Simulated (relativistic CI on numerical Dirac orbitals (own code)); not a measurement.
## Fl CXI: sensitivity of the levels to the model

Base calculation: Dirac-Coulomb-Breit CI, KLI orbitals optimised for each configuration, a model potential for QED, unscaled Slater integrals.

CI space (outside the closed core 1s2): 2s², 2s2p, 2p², 2p3s, 2s3s, 2p3p, 2s3p, 2s3d, 2s4s, 2s4p, 2s4d, 2s4f, 3s², 3s3p, 3p². Levels of other configurations are missing.

The lowest level and the first level of each name with at least 55 % of one term (blank where a level has no safe partner in the second run):

```
    Level  Base (eV)  Shift (eV)
  2s² ¹S0        0.0         0.0
2s2p ³P°0      259.2       -65.8
2s2p ³P°1      295.7      -102.4
  2p² ³P0      800.4      -300.9
2s2p ³P°2    13042.7    -12849.4
2s2p ¹P°1    13218.4    -12844.9
  2p² ³P1    13463.2    -12963.7
  2p² ¹D2    13470.0            
  2p² ³P2    26318.7            
  2p² ¹S0    26447.9    -25751.2
 2s3s ³S1    33410.5     -9685.5
 2s3s ¹S0    33498.0     -9733.7
2s3p ³P°1    33526.7            
2s3p ³P°0    33541.0     -9717.7
2p3s ³P°0    33727.9     -9761.2
2p3s ³P°1    33731.1     -9764.4
 2p3p ³D1    33759.4            
 2p3p ³P0    33912.3     -9849.1
2s3p ³P°2    37334.1    -13510.8
2s3p ¹P°1    37350.8            
 2s3d ³D2    37382.8    -13508.2
 2s3d ³D1    37383.9    -13509.2
```

At this charge energies of transitions that change n are usually good to better than 1 %, and those within a shell (Δn = 0) to a few per cent.

**Question.** One thing was changed in a second run, which moved the levels as shown. Which?
A. Breit term removed
B. QED terms removed
C. non-relativistic limit
D. configuration mixing switched off
E. P86 correlation estimate

**Answer.** C. Non-relativistic limit. Without relativity the fine structure collapses and s electrons lose their extra binding.

LS names give the leading component of a level, which can be under half, so a name can repeat, a term be missing and a line seem to break the LS rules.

Of two timed runs behind this, the shorter took 0.12 s of wall time and the longer 0.46 s, on one thread (processor not recorded).
